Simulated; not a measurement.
Reaction (ligand exchange at the Si–C bond): `FC([SiH3])Br` + `[OH][GaH][F]` → `[F][GaH][O][SiH3]` + `FCBr`

Calculated with an electronic-structure code (gas phase, PBE0-D4/def2-TZVP geometries, no zero-point term in ΔE). CBS: MP2 limit from def2 TZ/QZ plus the TZ coupled-cluster correction, frozen cores. DFT in def2-TZVPP. For Br, Ga outer-core shells are correlated without core-valence functions, which leaves a few kJ/mol of doubt a bond. Scalar relativity is left out up to krypton. Each species was taken in one conformer, which may not be the lowest.

`FC([SiH3])Br`:

Cartesian coordinates in Å:
```
F -1.429 1.299 -0.083
C -0.932 0.027 -0.048
Si 0.969 0.018 -0.144
Br -1.466 -0.829 1.624
H -1.429 -0.556 -0.826
H 1.378 0.698 -1.400
H 1.412 -1.396 -0.159
H 1.498 0.738 1.037
```

`[OH][GaH][F]`:

Cartesian coordinates in Å:
```
O -0.343 -1.229 -0.280
Ga 0.035 0.438 0.185
F -1.007 0.984 1.476
H 0.203 -1.577 -0.988
H 1.112 1.384 -0.392
```

`[F][GaH][O][SiH3]`:

Cartesian coordinates in Å:
```
F 1.649 1.198 -1.469
Ga -0.065 1.384 -1.164
O -0.688 0.215 0.001
Si -0.120 -1.026 0.908
H -0.902 2.467 -1.862
H -1.255 -1.580 1.690
H 0.447 -2.099 0.048
H 0.935 -0.560 1.848
```

`FCBr`:

```xyz
5

F    -1.312   -0.276    0.311
C    -0.075    0.152   -0.029
Br    1.214   -1.281    0.143
H    -0.067    0.462   -1.072
H     0.239    0.943    0.648
```

```
             level  ΔE (kJ/mol)
           ωB97M-V       -120.2
            B2PLYP       -126.7
              PBE0       -115.8
     HF/def2-TZVPP       -152.6
CCSD(T)/def2-TZVPP       -124.1
    MP2/def2-QZVPP       -124.4
SCS-MP2/def2-QZVPP       -129.1
     MP2/CBS(def2)       -122.4
```

(1) What does CCSD(T)/CBS give? (Estimate.)

Largest T1 diagnostic among the species: 0.015.

Answers

(1) Computed: -120.5 kJ/mol. The listed levels differ from it by 0.3, -6.2, 4.7, -32.1, -3.6, -3.9, -8.6, -1.9 kJ/mol.

From PBE to PBE0 (25 % exact exchange), in def2-TZVPP and without D4, ΔE moves by −9.7 kJ/mol. In def2-TZVPP, CCSD(T) changes the Hartree–Fock value by +28.5 kJ/mol (the triples alone add +4.3 kJ/mol) and MP2 changes it by +26.6 kJ/mol.

CCSD(T)/CBS has its own doubt, a few kJ/mol and more with outer-core shells, so smaller differences from it don't rank the levels.

Wall-clock times of runs on species here (5 to 8 atoms): PBE0-D4/def2-TZVPP single point (4 runs), 0.85 to 3.8 s each on 2 to 4 threads; wB97M-V/def2-TZVPP single point (4 runs), 2.9 to 13 s each on 2 to 4 threads; CCSD(T)/def2-TZVPP single point (4 runs), 3.7 to 94 s each on 2 to 4 threads, plus one NVIDIA H100 GPU for one of the runs; PBE0-D4/def2-TZVP vibrational analysis (3 runs), 14 to 46 s each on 2 threads, plus one NVIDIA H100 GPU for one of the runs. They ran on AMD EPYC 7R13 or Arm Neoverse V1 (where recorded). Some hosts and some GPUs were shared, and the program was a development build.
